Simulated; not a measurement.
Input: A basis named .json is the Basis Set Exchange file of that set.

Input:
```yaml
crystal:
  periodic: [false, false, false]
  atoms:
    - {symbol: N, position_ang: [-0.00000000, -0.00000000, -1.01096879]}
    - {symbol: P, position_ang: [0.00000000, 0.00000000, 0.47178544]}
basis:
  gaussian:
    orbitals: aug-cc-pV_T+d_Z.json
    fitting: {mean_field: def2-universal-jkfit, correlation: aug-cc-pVTZ-RIFIT.json}
total_charge: -1
magnetization: {spin_polarized: true, initial_magnetization: 1}
correlation: {method: mp2, electrons: outside_noble_gas}
```

Task: What final total energy does it print?

Result: -395.50345 Eh (RI-MP2/aug-cc-pV(T+d)Z). The basis has 101 functions.

The determinant is spin-contaminated: <S^2> is 1.06 against 0.75 for a pure state.
